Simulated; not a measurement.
Calculated with an electronic-structure code (gas phase, PBE0-D4/def2-TZVP geometries, no zero-point term in ΔE). CCSD(T)/CBS adds triple-zeta CCSD(T) − MP2 to the extrapolated MP2 energy (def2 sets, frozen cores). Functionals use def2-TZVPP. B3LYP here is the variant with VWN-RPA as its local correlation; programs differ in this. One conformer a species, not always the lowest.

`OCCCF` + `C1N[SiH2]O1` → `OCN1CO[SiH2]1` + `CCF`  (substitution at a C–C bond)

```csv
level,ΔE (kJ/mol),difference from CCSD(T)/CBS
PBE-D4,-7.9,-7.7
r2SCAN-D4,-5.0,-4.8
PBE0-D4,-5.6,-5.4
B3LYP-D4,-8.4,-8.2
ωB97X-V,-3.3,-3.1
ωB97M-V,-2.0,-1.8
B2PLYP,-4.3,-4.1
PBE,-5.8,-5.6
r2SCAN,-4.2,-4.0
PBE0,-3.7,-3.5
B3LYP,-5.3,-5.1
HF/def2-TZVPP,-3.0,-2.8
MP2/def2-TZVPP,-2.8,-2.6
SCS-MP2/def2-TZVPP,-2.7,-2.5
CCSD/def2-TZVPP,-1.5,-1.3
CCSD(T)/def2-TZVPP,-2.6,-2.4
HF/def2-QZVPP,-3.0,-2.8
MP2/def2-QZVPP,-1.5,-1.3
SCS-MP2/def2-QZVPP,-1.4,-1.2
HF/CBS(def2),-3.0,-2.8
MP2/CBS(def2),-0.5,-0.3
CCSD/CBS(def2),0.8,1.0
CCSD(T)/CBS,-0.2,0
```

Largest T1 diagnostic among the species: 0.011.

The D4 term adds −3.2 kJ/mol with B3LYP and −2.0 kJ/mol with PBE0; it sums over pairs of atoms, weighted by their polarisabilities, and B3LYP, whose exchange is more repulsive, gets the larger term.

CCSD(T)/CBS has its own doubt, a few kJ/mol and more with outer-core shells, so smaller differences from it don't rank the levels.

Wall times of runs on species here (8 to 13 atoms): PBE-D4/def2-TZVPP single point (4 runs), 1.6 to 2.8 s each on 2 to 4 threads, plus one NVIDIA H100 GPU for one of the runs; PBE0-D4/def2-TZVP vibrational analysis (2 runs), 30 s to 2 min each on 2 threads. They ran on AMD EPYC 7R13 or Arm Neoverse V1 (where recorded). Some hosts and some GPUs were shared, so the times are rough. The program was a development build.
